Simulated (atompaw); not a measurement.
# Pseudopotential generation for Pu (Z = 94): PAW (atompaw), PBEsol, non-relativistic.

```json
{"Element": "plutonium (Pu)", "Generator": "atompaw 4.2.0.5", "Type": "PAW", "Functional": "PBEsol", "Relativity": "non-relativistic", "Frozen core": "[Xe] 4f14 5d10", "Valence charge": "16", "Reference configuration": "5f5 6s2 6p6 6d0 7s0 7p0 (charge +3)", "Partial waves": "6s (bound): rc 2.85 bohr; 7s (bound, empty): rc 2.95 bohr; 6p (bound): rc 3.00 bohr; 7p (bound, empty): rc 3.00 bohr; 6d (bound, empty): rc 3.00 bohr; 6d channel at 1.65 Ry: rc 3.00 bohr; 5f (bound): rc 1.50 bohr; 5f channel at -1.9 Ry: rc 1.50 bohr", "Local potential": "troulliermartins scheme with l = 4 at 1 Ry, radius 2.50 bohr", "Core correction": "smooth core density matched at 2.30 bohr", "Augmentation charge": "besselshape compensation charge, radius 2.65 bohr; PAW radius 3.00 bohr; waves and projectors: custom polynom2 7 10 vanderbiltortho"}
```

All-electron outer shells of the reference configuration (PBEsol, non-relativistic, ld1.x):

```
shell  level (eV)  outermost node (bohr)  outermost maximum (bohr)
   5p     -229.94                   0.42                      0.71
   5d     -138.59                   0.42                      0.76
   6s      -60.12                   0.85                      1.48
   6p      -45.31                   0.90                      1.62
   5f      -34.87                   0.41                      0.93
   6d      -23.84                   1.01                      2.05
   7s      -19.51                   1.89                      3.34
   7p      -15.60                   2.10                      3.79
```

Q: Does the generator finish with these settings?

A: Yes, a potential is produced.

Q: Estimate the cutoffs (Ry, on a coarse ladder) from which the occupation-weighted sum of valence levels, in a spherical-Bessel basis at the reference potential, stays within 10 and 1 mRy of its value at 400 Ry.

A: over 300 Ry and over 300 Ry.

Q: What does a ghost test show?

A: Ghost states, extra bound levels that the all-electron valence spectrum of the same l lacks: s at -57.6 eV, p at -8.8 eV. A true bound ghost makes a file unfit for plane-wave use. The logarithmic derivative shows an extra or strongly shifted pseudo pole above the reference energy (p near -0.61 Ry).

Q: Is the overlap operator S = 1 + Σ q|β⟩⟨β| positive definite (Bessel basis up to 400 Ry)?

A: Yes: its lowest eigenvalue is 0.64 (s channel).

Q: Which valence shell sets the plane-wave cutoff?

A: 5f: its level needs over 300 Ry to come within 1 mRy, against 21 Ry for 6p.

Cost: the atompaw run behind this took 1.1 s on one thread (processor not recorded).
